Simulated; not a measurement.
Calculated with an electronic-structure code (gas phase, PBE0-D4/def2-TZVP geometries, no zero-point term in ΔE). CCSD(T)/CBS is the MP2 limit (def2-TZVPP, def2-QZVPP) plus CCSD(T) − MP2 in def2-TZVPP, frozen cores. This one scheme is used for every species. DFT in def2-TZVPP. Each species was taken in one conformer, which may not be the lowest.

Reaction (formal exchange of groups at the Si–C bond): `N#C[Si](N)(N)Cl` + ethane → `CC[Si](N)(N)Cl` + `C#N`

```tsv
level	ΔE (kcal/mol)
PBE	12.7
HF/def2-QZVPP	15.0
```

Task: What does CCSD(T)/CBS give? (Estimate.)

Result: Computed: +11.0 kcal/mol. The listed levels differ from it by 1.7, 4.0 kcal/mol.

Largest T1 diagnostic among the species: 0.014.

The D4 term adds −1.9 kcal/mol with B3LYP and −1.1 kcal/mol with PBE0; it sums over pairs of atoms, weighted by their polarisabilities, and B3LYP, whose exchange is more repulsive, gets the larger term. In def2-TZVPP, CCSD(T) changes the Hartree–Fock value by −3.5 kcal/mol (the triples alone add −0.3 kcal/mol) and MP2 changes it by −3.2 kcal/mol.

B3LYP here is the variant with VWN-RPA as its local correlation; programs differ in this.

CCSD(T)/CBS has its own doubt, a few kJ/mol and more with outer-core shells, so smaller differences from it don't rank the levels.

Wall-clock times of runs on species here (3 to 15 atoms): PBE0-D4/def2-TZVPP single point (4 runs), 0.3 to 4.3 s each on 2 to 4 threads, plus one NVIDIA H100 GPU for one of the runs; CCSD(T)/def2-QZVPP single point (2 runs), 3.6 s to 4.8 min each on 2 threads. The processor was AMD EPYC 7R13 (where recorded). Some hosts and some GPUs were shared, and the program was a development build.
